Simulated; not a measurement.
Cm5+, 91 electrons, occupied as [Rn] 5f5 (the NIST ground configuration). All-electron calculation, Dirac Kohn-Sham, BLYP, spin-unpolarised, spherical densities, point nucleus; open shells fill j = l - 1/2 first. Program: a radial shooting solver on a logarithmic mesh with Libxc functionals.

Unscreened Slater integrals over Kohn-Sham orbitals (cm^-1). Large and small components are both included. Empty in this configuration: 5f7/2.

F0(5f5/2,5f5/2): 180650
F2(5f5/2,5f5/2): 91231
F4(5f5/2,5f5/2): 60027
F0(5f5/2,6p3/2): 139230
F2(5f5/2,6p3/2): 60427
G2(5f5/2,6p3/2): 35542
G4(5f5/2,6p3/2): 27207
F0(5f5/2,6p1/2): 152660
G2(5f5/2,6p1/2): 49978
F0(5f5/2,6s1/2): 161770
G3(5f5/2,6s1/2): 49563
F0(5f5/2,5f7/2): 178860
F2(5f5/2,5f7/2): 90293
F4(5f5/2,5f7/2): 59386
G2(5f5/2,5f7/2): 90168
G4(5f5/2,5f7/2): 59317
G6(5f5/2,5f7/2): 43700
F0(6p3/2,6p3/2): 121870
F2(6p3/2,6p3/2): 67219
F0(6p3/2,6p1/2): 128990
G2(6p3/2,6p1/2): 66334
F0(6p3/2,6s1/2): 133300
G1(6p3/2,6s1/2): 79061
F0(6p3/2,5f7/2): 138530
F2(6p3/2,5f7/2): 60964
G2(6p3/2,5f7/2): 36935
G4(6p3/2,5f7/2): 28100
F0(6p1/2,6p1/2): 138320
F0(6p1/2,6s1/2): 144120
G1(6p1/2,6s1/2): 99717
F0(6p1/2,5f7/2): 151710
G4(6p1/2,5f7/2): 37798
F0(6s1/2,6s1/2): 151000
F0(6s1/2,5f7/2): 160620
G3(6s1/2,5f7/2): 50473
F0(5f7/2,5f7/2): 177110
F2(5f7/2,5f7/2): 89433
F4(5f7/2,5f7/2): 58812
F6(5f7/2,5f7/2): 43320

The calculation behind this took 0.51 s (wall time) on one thread (processor not recorded).
